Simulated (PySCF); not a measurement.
# ThS2: from a saddle point downhill

PySCF 2.14.0, RKS PBE, Th Stuttgart RSC 1997 with ECP60, S def2-SVP; non-relativistic Hamiltonian with scalar-relativistic core potentials where named; density fitting; no spin-orbit coupling. Relaxed within the symmetry of its start, the geometry (D∞h) is

```xyz
3

Th    0.0000    0.0000    0.0000
S     0.0000    0.0000    2.4550
S     0.0000    0.0000   -2.4550
```

and its lowest harmonic modes are -92, -92, 404, 414 cm⁻¹ (negative: unstable). It was moved along the lowest mode and relaxed again, within the group C2v that the move left.

(1) Where does it end, and how much lower?

(2) How do the contacts change?

No frequency check is given for the end, and other unstable modes may remain.

State: singlet.

Results:

(1) In C2v, 0.730 eV lower, after 7 steps:
```xyz
3

Th    0.0658   -0.7705    0.0000
S    -0.0512    0.6000    1.9829
S    -0.0512    0.6000   -1.9829
```

(2) 
```
   contact  saddle (Å)  end (Å)
Th1–S2 (S)       2.455    2.413
Th1–S3 (S)       2.455    2.413
```

Cost: 4 timed runs behind this (inputs of 3 atoms) took 34 to 77 s of wall time each, on 2 threads of Intel Xeon Platinum 8259CL (Skylake/Cascade Lake). The hosts were shared, so the times are rough.
